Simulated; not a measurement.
In IV, configuration [Ar] 3d10 4s2 4p5 4d10 5s1 (not the ground configuration). All-electron calculation, scalar-relativistic Kohn-Sham, PBEsol, spin-unpolarised, spherical densities, point nucleus. Program: a radial shooting solver on a logarithmic mesh with Libxc functionals.

Local quantities along the radius. ELF = 1/(1 + alpha^2) is the electron localisation function; alpha = (tau - tau_W)/tau_unif compares the Pauli kinetic energy density with that of the uniform gas; 4 pi r^2 rho is in e/bohr. tau is taken from the large components.

r (bohr)	ELF	alpha	4 pi r^2 rho
0.002372	0.999	0.02446	6.370
0.003138	0.999	0.02664	9.965
0.004152	0.999	0.03028	15.22
0.005494	0.999	0.03629	22.50
0.007269	0.998	0.04646	31.91
0.009618	0.996	0.06467	42.81
0.01273	0.990	0.09995	53.49
0.01684	0.970	0.1752	61.09
0.0221	0.895	0.3434	62.90
0.02924	0.648	0.7374	58.99
0.03869	0.358	1.338	54.47
0.05119	0.348	1.369	57.71
0.06774	0.592	0.8309	70.53
0.08962	0.754	0.5706	80.27
0.1186	0.655	0.7255	72.63
0.1569	0.348	1.369	57.32
0.2076	0.420	1.176	57.96
0.2747	0.722	0.6202	65.40
0.3634	0.727	0.6129	50.23
0.4809	0.284	1.589	25.18
0.6363	0.314	1.480	19.23
0.8419	0.723	0.6193	21.32
1.114	0.674	0.6959	15.07
1.474	0.409	1.201	6.744
1.95	0.199	2.007	2.310
2.58	0.145	2.430	0.6593
3.414	0.131	2.575	0.1267
4.517	0.074	3.532	0.01133
5.977	0.013	8.673	0.0003158

On this mesh the ELF has minima near r = 0.045, 0.18, 0.55 bohr, which separate the shells, and maxima near 0.090 (0.75), 0.32 (0.77), 0.96 (0.74).

Self-consistent cycle (total energy in hartree, residual of the potential): 1: -5865.991749, 1e+01; 2: -5872.221021, 5e+00; 3: -5874.152872, 4e-01; 4: -5874.163087, 4e-01; 5: -5874.186675, 5e-02; 6: -5874.187460, 7e-03; 7: -5874.187471, 8e-04; 8: -5874.187472, 3e-04; 9: -5874.187471, 1e-05; 10: -5874.187471, 7e-06; 11: -5874.187471, 4e-06; 12: -5874.187471, 1e-07; 13: -5874.187471, 2e-09.

Cost: the run behind this took 0.11 s of wall time on one thread of AMD EPYC 7R43. The host was shared with other jobs.
